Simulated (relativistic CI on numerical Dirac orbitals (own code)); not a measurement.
Line list: Forbidden lines, Mt31+

Calculated at this level of theory: Dirac-Coulomb-Breit CI, separate exchange-only KLI orbitals for each configuration, model QED, unscaled Slater integrals (own radial code, finite nucleus).

Configuration list (outside the closed core [Kr] 4d10 4f14): 5s2 5p6 5d10, 5s2 5p6 5d9 5f, 5s2 5p6 5d9 6s, 5s2 5p6 5d9 5g, 5s2 5p5 5d10 5f, 5s2 5p6 5d9 6p, 5s2 5p5 5d10 5g, 5s 5p6 5d10 5f, 5s2 5p6 5d9 6d. Double excitations out of closed p, d and f shells are left out; levels of such configurations are missing from the list, as are those of other unlisted configurations, and high levels can miss mixing partners.

```tsv
λ vac (Å)	Lower	Upper	Type	A (s⁻¹)	log gf
50.866	5s2 5p6 5d10 1S_0 [1]	5s2 5p6 5d9 6s 3D_2 [24]	E2	5.32e+07	-3.99
55.163	5s2 5p6 5d10 1S_0 [1]	5s2 5p6 5d9 5f 3D°_2 [19]	M2	2.33e+04	-7.28
56.386	5s2 5p6 5d10 1S_0 [1]	5s2 5p6 5d9 5f 3F°_2 [17]	M2	1.18e+04	-7.55
58.117	5s2 5p6 5d10 1S_0 [1]	5s2 5p6 5d9 6s 1D_2 [15]	E2	4.32e+07	-3.96
61.839	5s2 5p6 5d10 1S_0 [1]	5s2 5p6 5d9 5f 3D°_3 [12]	E3	1.24e+03	-8.30
63.525	5s2 5p6 5d10 1S_0 [1]	5s2 5p6 5d9 5f 1D°_2 [9]	M2	9.80e+04	-6.53
64.914	5s2 5p6 5d10 1S_0 [1]	5s2 5p6 5d9 5f 3F°_3 [6]	E3	1.36e+02	-9.22
65.657	5s2 5p6 5d10 1S_0 [1]	5s2 5p6 5d9 5f 3D°_2 [5]	M2	4.57e+03	-7.83
322.81	5s2 5p6 5d9 5f 3F°_3 [6]	5s2 5p6 5d9 5f 3F°_3 [21]	M1	1.29e+04	-5.85
352.06	5s2 5p6 5d9 5f 3D°_2 [5]	5s2 5p6 5d9 5f 3G°_3 [18]	M1	1.16e+04	-5.82
358.09	5s2 5p6 5d9 5f 3P°_1 [3]	5s2 5p6 5d9 5f 3F°_2 [17]	M1	3.42e+04	-5.48
362.19	5s2 5p6 5d9 5f 1D°_2 [9]	5s2 5p6 5d9 5f 3F°_3 [21]	M1	4.72e+04	-5.19
375.07	5s2 5p6 5d9 5f 3F°_3 [6]	5s2 5p6 5d9 5f 3G°_3 [18]	M1	6.52e+04	-5.02
375.85	5s2 5p6 5d9 5f 3H°_6 [8]	5s2 5p6 5d9 5f 3H°_5 [20]	M1	2.11e+05	-4.31
380.73	5s2 5p6 5d9 5f 3G°_4 [7]	5s2 5p6 5d9 5f 3G°_3 [18]	M1	1.58e+05	-4.62
389.25	5s2 5p6 5d9 5f 3F°_4 [10]	5s2 5p6 5d9 5f 3G°_4 [22]	M1	8.32e+04	-4.77
395.88	5s2 5p6 5d9 5f 3F°_4 [10]	5s2 5p6 5d9 5f 3F°_3 [21]	M1	9.39e+04	-4.81
399.35	5s2 5p6 5d9 5f 3D°_2 [5]	5s2 5p6 5d9 5f 3F°_2 [17]	M1	9.40e+04	-4.95
408.03	5s2 5p6 5d9 5f 3G°_5 [11]	5s2 5p6 5d9 5f 3G°_4 [22]	M1	1.39e+05	-4.51
414.22	5s2 5p6 5d9 5f 3H°_5 [4]	5s2 5p6 5d9 5f 3H°_4 [16]	M1	1.86e+05	-4.37
419.04	5s2 5p6 5d9 5f 1D°_2 [9]	5s2 5p6 5d9 5f 3D°_2 [19]	M1	9.72e+04	-4.89
420.50	5s2 5p6 5d9 6s 1D_2 [15]	5s2 5p6 5d9 6s 3D_1 [23]	M1	2.35e+05	-4.73
421.11	5s2 5p6 5d9 5f 3D°_3 [12]	5s2 5p6 5d9 5f 3G°_4 [22]	M1	1.96e+04	-5.33
427.07	5s2 5p6 5d9 5f 3F°_4 [10]	5s2 5p6 5d9 5f 3H°_5 [20]	M1	6.77e+03	-5.69
428.89	5s2 5p6 5d9 5f 3D°_3 [12]	5s2 5p6 5d9 5f 3F°_3 [21]	M1	8.34e+04	-4.79
429.21	5s2 5p6 5d9 5f 3F°_3 [6]	5s2 5p6 5d9 5f 3F°_2 [17]	M1	1.03e+05	-4.85
449.79	5s2 5p6 5d9 5f 3G°_5 [11]	5s2 5p6 5d9 5f 3H°_5 [20]	M1	3.99e+04	-4.88
462.31	5s2 5p6 5d9 5f 3G°_4 [7]	5s2 5p6 5d9 5f 3H°_4 [16]	M1	3.35e+04	-5.02
510.98	5s2 5p6 5d9 5f 3D°_3 [12]	5s2 5p6 5d9 5f 3D°_2 [19]	M1	3.76e+04	-5.13
526.31	5s2 5p6 5d9 5f 3D°_3 [12]	5s2 5p6 5d9 5f 3G°_3 [18]	M1	8.84e+03	-5.59
661.37	5s2 5p6 5d9 5f 3D°_1 [13]	5s2 5p6 5d9 5f 3D°_2 [19]	M1	5.13e+04	-4.77
1063.4	5s2 5p6 5d9 5f 3D°_2 [5]	5s2 5p6 5d9 5f 3D°_3 [12]	M1	3.54e+03	-5.38
1109.2	5s2 5p6 5d9 5f 3H°_5 [4]	5s2 5p6 5d9 5f 3G°_5 [11]	M1	8.99e+02	-5.74
1276.7	5s2 5p6 5d9 5f 3H°_5 [4]	5s2 5p6 5d9 5f 3F°_4 [10]	M1	2.36e+02	-6.29
1305.2	5s2 5p6 5d9 5f 3F°_3 [6]	5s2 5p6 5d9 5f 3D°_3 [12]	M1	2.64e+03	-5.33
1376.4	5s2 5p6 5d9 5f 3G°_4 [7]	5s2 5p6 5d9 5f 3D°_3 [12]	M1	7.44e+02	-5.83
1537.5	5s2 5p6 5d9 5f 3G°_4 [7]	5s2 5p6 5d9 5f 3G°_5 [11]	M1	2.72e+03	-4.98
1748.8	5s2 5p6 5d9 5f 3F°_3 [6]	5s2 5p6 5d9 5f 3F°_4 [10]	M1	1.54e+03	-5.20
1879.2	5s2 5p6 5d9 5f 3G°_4 [7]	5s2 5p6 5d9 5f 3F°_4 [10]	M1	6.43e+02	-5.51
2154.4	5s2 5p6 5d9 5f 3H°_5 [4]	5s2 5p6 5d9 5f 3H°_6 [8]	M1	1.26e+03	-4.94
3466.3	5s2 5p6 5d9 5f 3P°_1 [3]	5s2 5p6 5d9 5f 3D°_2 [5]	M1	2.54e+02	-5.64
3982.1	5s2 5p6 5d9 5f 3H°_5 [4]	5s2 5p6 5d9 5f 3G°_4 [7]	M1	8.48e+01	-5.74
5739.5	5s2 5p6 5d9 5f 3D°_2 [5]	5s2 5p6 5d9 5f 3F°_3 [6]	M1	5.50e+01	-5.72
```

Terms are leading LS components. Brackets give the number of a level in order of energy, since labels repeat. The list gives strong lines, with weight on those to low levels. Levels whose partners in the same complex of configurations lie outside the list can be far off, and so can their lines. Rates are taken at the computed energies, electric ones in the length gauge.

At this charge energies of transitions that change n are usually good to better than 1 %, and those within a shell (Δn = 0) to a few per cent.

LS names give the leading component of a level, which can be under half, so a name can repeat, a term be missing and a line seem to break the LS rules.

Time and hardware: the calculation behind this needed 0.82 s (wall time) on one thread of Intel Xeon Platinum 8488C (Sapphire Rapids). The host was shared, so the time is rough.
